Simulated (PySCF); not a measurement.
Al(H)3(HNMe2) (C2H10AlN), SMILES CNC.[AlH3] (of its parts, which are bonded in the computed structure), neutral, multiplicity 1. Atoms are numbered in the order given.

```xyz
14

Al    -1.5339     0.0599     0.0000
H     -1.9622    -0.6607     1.3734
H     -1.9622    -0.6607    -1.3734
H     -1.4544     1.6672     0.0000
C      1.1366     0.1148    -1.2201
N      0.4870    -0.3728     0.0000
C      1.1366     0.1148     1.2201
H      2.2080    -0.1449    -1.2437
H      1.0328     1.2084    -1.2645
H      0.6336    -0.3127    -2.0976
H      0.5230    -1.3943     0.0000
H      2.2080    -0.1449     1.2437
H      1.0328     1.2084     1.2645
H      0.6336    -0.3127     2.0976
```
Charge 0, spin multiplicity 1.

Coordinates come from a PBE0-D3(BJ)/def2-SVP optimisation. The structure was generated by enumeration; whether it is a known compound was not checked.

Method: B3LYP/pcSseg-1 in PySCF.

GIAO shieldings, no solvent; atoms alike by connectivity are averaged. δ = σ(ref) − σ: ¹H against TMS (σ = 31.68 ppm); ¹³C against TMS (σ = 181.3 ppm); ¹⁵N against NH3 (σ = 265.5 ppm), references at their B3LYP-D3(BJ)/def2-TZVP geometries, non-relativistic.

| atoms | nucleus | count | δ (ppm) |
|---|---|---|---|
| H2, H3, H4 | ¹H | 3 | 4.10 |
| H8, H9, H10, H12, H13, H14 | ¹H | 6 | 2.83 |
| H11 | ¹H | 1 | 1.57 |
| C5, C7 | ¹³C | 2 | [?] |
| N6 | ¹⁵N | 1 | [?] |

What belongs in the gaps? (An estimate is asked for; the answer gives what the named calculation found.)


- N6, δ (ppm): 50.1
- C5, C7, δ (ppm): 41.9
